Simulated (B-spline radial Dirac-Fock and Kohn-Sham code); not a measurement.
# Md⁶⁺: non-radiative channels of the 4f7/2 vacancy

System: mendelevium as Md⁶⁺, configuration [Rn] 5f9.

Input file task.json (cfg lists n, l and occupation; rrms is the nuclear radius in fm):

```json
{"items": [{
  "Z": 101,
  "q": 6,
  "cfg": [[1, 0, 2], [2, 0, 2], [2, 1, 6], [3, 0, 2], [3, 1, 6], [3, 2, 10], [4, 0, 2], [4, 1, 6], [4, 2, 10], [4, 3, 14], [5, 0, 2], [5, 1, 6], [5, 2, 10], [5, 3, 9], [6, 0, 2], [6, 1, 6]],
  "A": 258,
  "rrms": 5.8921,
  "do": ["binding", "quiet", "decay"],
  "holes": ["K", "L1", "L2", "L3", "M1", "M2", "M3", "M4", "M5", "N1", "N2", "N3", "N4", "N5", "N6", "N7"]
}]}
```

Launch: `python xray_run.py task.json out`

Calculated with an atomic code on a B-spline grid, using one-electron (LDA, Dirac) transition rates at Dirac-Fock energies. Kinetic energies are configuration averages from the vacuum level; the two-hole energies are estimated from single-hole states.

```
transition  kinetic energy (eV)  width (meV)  share (%)
   N7-O1O7                 5.80         62.0        7.4
   N7-O3O4                32.50         69.4        8.3
   N7-O3O5                49.88          134       16.0
   N7-O2O7                92.36         52.6        6.3
   N7-O3O7                196.0         93.3       11.1
   N7-O4O7                325.5         82.4        9.8
   N7-O5O7                341.9          108       12.9
   N7-O6O7                485.2         58.9        7.0
   N7-O7P3                486.2         16.3        1.9
   N7-O7O7                487.9         61.8        7.4
```

Channels within a few eV of threshold rest on estimated energies and may be closed in reality. The listed channels hold 88 % of the non-radiative rate. Summed by principal shells, of 0.838 eV in all: NOO 92.5 %, NOP 7.5 %.
